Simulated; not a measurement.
All-electron atom: Ag3+ in [Kr] 4d8.

Method: non-relativistic Kohn-Sham, PBE, spin-unpolarised, spherical densities, point nucleus; relativity is left out, which matters for an element this heavy; computed with a radial shooting solver on a logarithmic mesh with Libxc functionals.

Energy parts (eV):
part                       energy
total                 -141421.373
kinetic                141363.601
electron-nucleus      -335105.342
Hartree                 56253.409
exchange-correlation    -3933.041

Orbitals (lengths in bohr, moments of r in powers of bohr; <r^-3> diverges for s and p1/2; r(max) is where P^2 peaks; r(90%) holds 90 % of the orbital's charge):
| orbital | occ. | eigenvalue (eV) | r(max) | r(90%) | <r^-3> | <r^4> |
|---|---|---|---|---|---|---|
| 1s | 2 | -24568.04 | 0.02144 | 0.0576 | - | 4.986e-06 |
| 2s | 2 | -3576.711 | 0.1191 | 0.216 | - | 0.0009150 |
| 2p | 6 | -3331.048 | 0.09339 | 0.195 | 3321 | 0.0006043 |
| 3s | 2 | -684.9133 | 0.3445 | 0.560 | - | 0.04206 |
| 3p | 6 | -585.9306 | 0.3311 | 0.561 | 584.5 | 0.04177 |
| 3d | 10 | -403.0307 | 0.2742 | 0.546 | 91.15 | 0.03762 |
| 4s | 2 | -126.3186 | 0.8469 | 1.35 | - | 1.460 |
| 4p | 6 | -94.9251 | 0.8844 | 1.47 | 98.52 | 2.017 |
| 4d | 8 | -44.2678 | 1.005 | 1.92 | 10.07 | 5.886 |

The highest occupied level is 4d at -44.268 eV. The density falls to 0.001 e/bohr^3 at r = 3.06 bohr. Summed over all electrons, <r^2> = 26.20 bohr^2, which gives a Langevin (diamagnetic) susceptibility term of -20.7 x 10^-6 cm^3/mol. For comparison, the ionisation energy in NIST's Atomic Spectra Database is 49 eV (theoretical). In exact Kohn-Sham theory the highest level is minus the ionisation energy, but local and semilocal functionals leave it too shallow, through self-interaction and a potential that decays too fast; potentials with the right tail come closer. The electron density at the nucleus is 7.284e+04 e/bohr^3.

Beside tabulated values, note that spin-unpolarised runs miss the spin-polarisation part of the exchange energy of open shells.

Timing: the calculation behind this needed 0.08 s of wall time on one thread (processor not recorded).
